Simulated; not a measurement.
Reaction (redistribution): `F[Si]1(F)[CH2][AlH]1` + `C=[CH][SnH2][CH3]` → `F[SiH]1[CH2][AlH]1` + `C=[CH][SnH]([CH3])[F]`

Isolated molecules relaxed with PBE0-D4/def2-TZVP; ΔE leaves out vibrations. CCSD(T)/CBS is the MP2 limit (def2-TZVPP, def2-QZVPP) plus CCSD(T) − MP2 in def2-TZVPP, frozen cores. def2 core potentials past Kr. For Sn outer-core shells are correlated without core-valence functions, which leaves a few kJ/mol of doubt a bond. Each species was taken in one conformer, which may not be the lowest.

```
                species  CCSD(T)/CBS(def2) energy (Eh)
 `F[Si]1(F)[CH2][AlH]1`                     -770.61496
    `C=[CH][SnH2][CH3]`                     -332.95755
   `F[SiH]1[CH2][AlH]1`                     -671.34781
`C=[CH][SnH]([CH3])[F]`                     -432.19683
```

Problem. Work out ΔE.

Solution. ΔE = (-671.34781) + (-432.19683) − (-770.61496) − (-332.95755) = 0.02787 Eh = +73.2 kJ/mol.

Largest T1 diagnostic among the species: 0.013.

At CCSD(T), def2-SVP lies −10.2 kJ/mol from the extrapolated value and def2-TZVPP +7.1 kJ/mol. From r2SCAN to r2SCAN0 (25 % exact exchange), in def2-TZVPP and without D4, ΔE moves by +5.3 kJ/mol.

Wall times of runs on species here (8 to 12 atoms): PBE0-D4/def2-TZVPP single point (4 runs), 1.4 to 9.1 s each; PBE0-D4/def2-TZVP vibrational analysis (4 runs), 77 s to 5.4 min each. They ran on 2 to 4 threads of various AMD EPYC, Arm Neoverse and Intel Xeon processors. The hosts were shared, so the times are rough. The program was a development build.
